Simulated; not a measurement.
Cost and result for the atomization energy of C₃H₅BCl₂ (`C=CCB(Cl)Cl`) (11 atoms, 10 bonds).

```xyz
11

C     0.109   -1.669   -0.737
C    -0.569   -0.619   -0.294
C    -0.092    0.803   -0.378
B     0.326    1.242    1.063
Cl    2.005    1.312    1.540
Cl   -0.891    1.614    2.266
H    -0.280   -2.675   -0.630
H     1.072   -1.560   -1.226
H    -1.526   -0.771    0.200
H    -0.904    1.444   -0.737
H     0.750    0.879   -1.068
```

Total charge 0; spin multiplicity 1. The geometry is a stationary point of PBE0-D4/def2-TZVP. It is one conformer, not always the lowest. Program: an electronic-structure code. All runs use 4 threads of a server CPU on a shared host. Times are those of one run each, without the atoms' runs, and a repeat can differ threefold. Electronic energies, without spin–orbit coupling; frozen cores. CCSD(T)/CBS adds CCSD(T) − MP2 in def2-TZVPP to the MP2 limit, and its time is that of the two runs behind it. T1 = 0.011. HSE06 is the plane-wave form, built on full-range PBE exchange.

CCSD(T)/CBS is a level of theory with its own doubt, some kJ/mol a heavy atom from the limit and from the frozen cores, so smaller differences don't rank the functionals.

| level | functions | wall time |
| --- | --- | --- |
| BLYP-D4/def2-TZVPP | 278 | 2.8 s |
| PBE-D4/def2-TZVPP (with forces) | 278 | 3.5 s |
| BHLYP-D4/def2-TZVPP | 278 | 4.5 s |
| HSE06-D4/def2-TZVPP | 278 | 4.9 s |
| r2SCANh-D4/def2-TZVPP | 278 | 7.5 s |
| PBE-QIDH/def2-TZVPP | 278 | 8.5 s |
| ωB97X-V/def2-TZVPP | 278 | 10 s |
| CCSD(T)/def2-SVP | 117 | 10 s |
| B97M-V/def2-TZVPP | 278 | 13 s |
| ωB97M-V/def2-TZVPP (with forces) | 278 | 15 s |
| MP2/def2-QZVPP | 518 | 45 s |
| CCSD(T)/def2-TZVPP | 278 | 5.3 min |
| CCSD(T)/CBS(def2) | – | 6 min |

What atomization energy does each give, and how far from CCSD(T)/CBS? (Estimate.)

Computed: 
```csv
level,atomization (kJ/mol),difference from CCSD(T)/CBS,per bond
BLYP-D4/def2-TZVPP,4427.5,-4.6,-0.5
PBE-D4/def2-TZVPP (with forces),4573.4,141.3,14.1
BHLYP-D4/def2-TZVPP,4328.6,-103.5,-10.3
HSE06-D4/def2-TZVPP,4508.3,76.2,7.6
r2SCANh-D4/def2-TZVPP,4461.8,29.7,3.0
PBE-QIDH/def2-TZVPP,4466.5,34.4,3.4
ωB97X-V/def2-TZVPP,4448.8,16.7,1.7
CCSD(T)/def2-SVP,4274.2,-157.9,-15.8
B97M-V/def2-TZVPP,4485.8,53.7,5.4
ωB97M-V/def2-TZVPP (with forces),4469.4,37.3,3.7
MP2/def2-QZVPP,4500.3,68.2,6.8
CCSD(T)/def2-TZVPP,4331.9,-100.2,-10.0
CCSD(T)/CBS(def2),4432.1,0.0,0.0
```

The D4 term adds +45.1 kJ/mol with B3LYP and +23.9 kJ/mol with PBE0; it sums over pairs of atoms, weighted by their polarisabilities, and B3LYP, whose exchange is more repulsive, gets the larger term. From PBE to PBE0 (25 % exact exchange), in def2-TZVPP and without D4, the atomization energy moves by −64.3 kJ/mol: exact exchange takes away binding that semilocal exchange gives to molecules. At CCSD(T), def2-SVP lies −158.0 kJ/mol from the extrapolated value and def2-TZVPP −100.2 kJ/mol: correlation converges slowly with the basis, and small sets miss more of it in the bonded molecule than in its fragments.

B3LYP here is the variant with VWN-RPA as its local correlation; programs differ in this.

Hardware used for the timed runs behind this: 2 to 4 threads of Arm Neoverse V2 (where recorded). Some machines were shared, and the program was a development build.
